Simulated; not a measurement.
Input (RPA@PBE/def2-QZVPP):
A basis named .json is the Basis Set Exchange file of that set.

Input:
```yaml
crystal:
  periodic: [false, false, false]
  atoms:
    - {symbol: Li, position_ang: [-0.00000000, -0.00000000, -1.71438741]}
    - {symbol: Cl, position_ang: [0.00000000, 0.00000000, 0.30253895]}
basis:
  gaussian:
    orbitals: def2-QZVPP.json
hamiltonian:
  xc: pbe
magnetization: {spin_polarized: false}
correlation: {method: rpa, electrons: outside_noble_gas}
```

Output:

```
Functional definition: PBE
integrals: 0.06 GiB planned
601 factors; integrals over basis functions are off by at most 8.7e-4 eV
mean field: 0.28 GiB planned
mean field evaluation 1: about -12722.6340 eV, gradient 2.4e1 eV
mean field evaluation 2: about -12722.6333 eV, gradient 2.4e1 eV
mean field evaluation 4: about -12724.2811 eV, gradient 4.5e0 eV
mean field evaluation 8: about -12724.3295 eV, gradient 1.6e-1 eV
mean field evaluation 16: about -12724.3296 eV, gradient 9.2e-7 eV
mean field -12724.32960689 eV, -467.6104881929 hartree, gradient 6.8e-7 eV, S^2 0.000000; 0 other end points of the search recorded, 0 dependent functions left out
6 core orbitals not correlated
reference -12708.84551409 eV, -467.0414582781 hartree; 4, 4 occupied and 95, 95 virtual orbitals, 601 factors
Total energy: -12718.99801048 eV, -467.4145556386 hartree
```
